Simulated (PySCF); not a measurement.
Screening by computed properties: pick the candidate that meets the target.

Species are written as SMILES; each is one conformer at its optimised geometry, gas phase (atoms past krypton carry core potentials, spin–orbit coupling is left out); the electronic structure was computed with PySCF and density fitting.

Dipoles, sizes and rotational constants follow the conformer. The torsions of the flexible species, by atom-mapped SMILES:
- `[CH3:1]/[CH:2]=[C:3](\[F:4])[CH2:5][CH3:6]`: C2–C3–C5–C6 120°
- `[CH2:1]=[CH:2][C@H:3]([CH3:4])[CH2:5][F:6]`: C1–C2–C3–C4 -113°, C2–C3–C5–F6 64°
- `[CH3:1][CH2:2][C:3]1([F:4])[CH2:5][CH2:6]1`: C1–C2–C3–F4 -60°
- `[CH3:1]/[CH:2]=[CH:3]/[C@@H:4]([CH3:5])[F:6]`: C2–C3–C4–C5 -119°

The conformers of `FC1CCCC1` aren't listed.

(1) Wanted: lowest singlet excitation above 7.2 eV (TDDFT CAM-B3LYP/def2-SVPD) and electronic spatial extent ⟨r²⟩ about the centre of nuclear charge below 640 bohr² (CAM-B3LYP/def2-SVPD), at PBE0-D3(BJ)/def2-SVP geometries. Which candidate meets both?
A. `CCC1(F)CC1`
B. `C/C=C(\F)CC`
C. `C/C=C/[C@@H](C)F`
D. `C=C[C@H](C)CF`

(2) Wanted: static isotropic polarisability between 62 au and 100 au (CAM-B3LYP/def2-SVPD) and lowest triplet excitation (Tamm–Dancoff) below 8 eV (TDA CAM-B3LYP/def2-SVPD), at PBE0-D3(BJ)/def2-SVP geometries. Which candidate meets both?
A. `C/C=C(\F)CC`
B. `FC1CCCC1`
C. `CCC1(F)CC1`
D. `[O+]#[C-]->[Pd](<-[AsH3])(<-[AsH3])<-[C-]#[O+]`

(3) Wanted: HOMO–LUMO gap between 9.6 eV and 10.5 eV (CAM-B3LYP/def2-SVPD) and smallest rotational constant below 1.9 GHz (PBE0-D3(BJ)/def2-SVP), at PBE0-D3(BJ)/def2-SVP geometries. Which candidate meets both?
A. `[O+]#[C-]->[Pd](<-[AsH3])(<-[AsH3])<-[C-]#[O+]`
B. `C=C[C@H](C)CF`
C. `CCC1(F)CC1`
D. `C/C=C/[C@@H](C)F`
E. `C/C=C(\F)CC`

## Answers

(1) A. Computed values:
```csv
species,lowest singlet excitation,electronic spatial extent ⟨r²⟩ about the centre of nuclear charge
C/C=C(\F)CC,6.50 eV,735 bohr²
C/C=C/[C@@H](C)F,7.00 eV,774 bohr²
C=C[C@H](C)CF,7.40 eV,672 bohr²
CCC1(F)CC1,7.76 eV,602 bohr²
```

(2) A. Computed values:
```csv
species,static isotropic polarisability,lowest triplet excitation (Tamm–Dancoff)
FC1CCCC1,58.0 au,8.21 eV
CCC1(F)CC1,59.7 au,7.59 eV
C/C=C(\F)CC,64.7 au,4.36 eV
[O+]#[C-]->[Pd](<-[AsH3])(<-[AsH3])<-[C-]#[O+],135.8 au,3.88 eV
```

(3) D. Computed values:
```csv
species,HOMO–LUMO gap,smallest rotational constant
[O+]#[C-]->[Pd](<-[AsH3])(<-[AsH3])<-[C-]#[O+],7.66 eV,0.497 GHz
C/C=C(\F)CC,9.50 eV,1.785 GHz
C/C=C/[C@@H](C)F,9.80 eV,1.631 GHz
C=C[C@H](C)CF,10.19 eV,1.977 GHz
CCC1(F)CC1,10.71 eV,2.415 GHz
```

Wall times with 13 to 15 atoms in the input: PBE0-D3(BJ)/def2-SVP geometry optimisation (5 runs), 28 s to 2.5 min each; TDDFT CAM-B3LYP/def2-SVPD (6 runs), 59 s to 4.3 min each. They ran on one thread of various AMD EPYC, Arm Neoverse and Intel Xeon processors (where recorded). This isn't a like-for-like benchmark. Some hosts were shared with other jobs.
